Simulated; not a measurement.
Reactions of C₃H₄F₂, SMILES `C=CC(F)F`.

Gas-phase electronic energies from the program, PBE0-D4/def2-TZVP geometries. CCSD(T)/CBS adds triple-zeta CCSD(T) − MP2 to the extrapolated MP2 energy (def2 sets, frozen cores). This one scheme is used for every species, atoms too. No spin–orbit coupling; open shells (•) take unrestricted orbitals. Spin–orbit coupling would lower the free atoms: a little for C, F. Bonds to Br are less sure, by a few kJ/mol each and by 10 to 20 or more in all where they break to atoms, as the def2 sets lack core-valence functions. Scalar relativity is left out up to krypton. Each species was taken in one conformer, which may not be the lowest.

Problem. Order these by ΔE at CCSD(T)/CBS, lowest first. (Best estimate.)
A. `C=CC(F)F` + `OC(F)CF` → `FCC(F)OC(F)F` + `C=C`
B. `C=CC(F)F` + HCl → `C=CC(F)Cl` + H–F
C. `C=CC(F)F` → `C=CF` + `[CH]F`
D. `C=CC(F)F` + HBr → `FC(F)Br` + `C=C`
E. `C=CC(F)F` → `F[C]F` + `C=C`
F. `C=CC(F)F` → 3 C• + 2 F• + 4 H•
G. `C=CC(F)F` + `S[Si](Cl)(Cl)Cl` → `C=CS[Si](Cl)(Cl)Cl` + `FCF`
H. `C=CC(F)F` + H₂S → `C=CC(F)S` + H–F

Solution. H (-10.7 kJ/mol), B (+2.6 kJ/mol), A (+14.4 kJ/mol), G (+25.5 kJ/mol), D (+41.5 kJ/mol), E (+255.0 kJ/mol), C (+404.6 kJ/mol), F (+3689.6 kJ/mol).

Largest T1 diagnostic: 0.018, for `[CH]F`.

Wall times of runs on species here: PBE0-D4/def2-TZVP vibrational analysis (14 runs), 1.2 s to 2.5 min each. They ran on 2 to 4 threads of various AMD EPYC and Arm Neoverse processors (where recorded). Some shared hosts; development build.
